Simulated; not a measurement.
Input:

Input:
```yaml
crystal:
  periodic: [false, false, false]
  atoms:
    - {symbol: Ba, position_ang: [0.22286265, 0.11814199, 0.09208405]}
    - {symbol: F, position_ang: [-0.93947669, 1.07912345, -1.54686345]}
    - {symbol: F, position_ang: [-0.44722427, -1.81422916, 0.97389600]}
basis:
  gaussian:
    orbitals: def2-TZVP
hamiltonian:
  xc: {name: PBE}
relax: {f_tol: 0.003, max_steps: 100}
```

Question: Predict the final energy.

Answer: -225.26097 Eh (PBE/def2-TZVP). The basis has 102 functions.
